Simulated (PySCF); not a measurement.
Species: `PC/P=P\C1=CCCC1`. The columns A, B, C and D hold Mulliken, IAO, Hirshfeld and ESP-fitted charges (e) of one PBE0/pcSseg-1 density (PySCF), in a shuffled order. Coordinates in Å (PBE0-D3(BJ)/def2-SVP); the density's dipole moment is (-1.64, 1.36, 1.09) D.

| atom | x | y | z | A | B | C | D |
| --- | --- | --- | --- | --- | --- | --- | --- |
| P1 | 2.534 | 1.572 | -0.155 | -0.362 | +0.211 | +0.099 | +0.083 |
| C2 | 2.311 | -0.025 | 0.790 | +0.093 | -0.623 | -0.691 | -0.167 |
| P3 | 2.601 | -1.537 | -0.234 | -0.174 | +0.142 | +0.122 | +0.036 |
| P4 | 0.817 | -2.209 | -0.959 | -0.153 | +0.128 | +0.207 | +0.023 |
| C5 | -0.469 | -1.092 | -0.326 | +0.118 | -0.211 | -0.481 | -0.057 |
| C6 | -0.995 | -1.059 | 0.912 | -0.181 | -0.156 | -0.103 | -0.042 |
| C7 | -2.155 | -0.108 | 1.003 | -0.096 | -0.262 | -0.176 | -0.068 |
| C8 | -2.006 | 0.732 | -0.274 | -0.035 | -0.250 | -0.237 | -0.063 |
| C9 | -1.231 | -0.163 | -1.252 | -0.060 | -0.256 | -0.140 | -0.072 |
| H10 | 1.678 | 1.249 | -1.252 | +0.168 | -0.023 | +0.035 | -0.016 |
| H11 | 3.716 | 1.203 | -0.873 | +0.130 | -0.016 | +0.055 | -0.015 |
| H12 | 1.307 | -0.001 | 1.240 | +0.032 | +0.164 | +0.209 | +0.030 |
| H13 | 3.053 | -0.017 | 1.605 | +0.109 | +0.169 | +0.192 | +0.044 |
| H14 | -0.671 | -1.693 | 1.742 | +0.140 | +0.148 | +0.092 | +0.048 |
| H15 | -3.106 | -0.674 | 1.016 | +0.056 | +0.140 | +0.140 | +0.041 |
| H16 | -2.147 | 0.501 | 1.922 | +0.058 | +0.141 | +0.134 | +0.043 |
| H17 | -1.398 | 1.623 | -0.049 | +0.048 | +0.135 | +0.130 | +0.036 |
| H18 | -2.966 | 1.086 | -0.679 | +0.027 | +0.139 | +0.127 | +0.042 |
| H19 | -0.575 | 0.405 | -1.931 | +0.023 | +0.137 | +0.141 | +0.035 |
| H20 | -1.906 | -0.758 | -1.896 | +0.059 | +0.142 | +0.144 | +0.040 |

Question: Which column most likely holds the ESP-fitted charges?

Answer: A. Σ q r misses the density's dipole by 0.05 D (A), 1.94 D (D), 2.50 D (B), 2.67 D (C). Charges fitted to the outside potential are the only set here that is tied to the molecule's multipoles.

Question: And the Hirshfeld charges?

Answer: D. The mean sizes are 0.050 e (D), 0.106 e (A), 0.180 e (B), 0.183 e (C), and Hirshfeld charges are commonly the smallest of these schemes.

As computed, A = ESP-fitted, B = IAO, C = Mulliken, D = Hirshfeld. Hydrogens on carbon: ESP-fitted +0.02 to +0.14, IAO +0.13 to +0.17, Mulliken +0.09 to +0.21, Hirshfeld +0.03 to +0.05 e.

The Mulliken scheme gives each basis function's population to the atom it is centred on and halves the overlap population of two atoms between them. The IAO scheme projects the occupied orbitals on a minimal set of polarised atomic orbitals and counts the electrons in each atom's part of it.

Isolated species at its PBE0-D3(BJ)/def2-SVP geometry (one conformer only).

The run behind these numbers computed NMR shieldings as well. Time: 82 s wall. Hardware: one thread of an Arm Neoverse N1 (shared host).
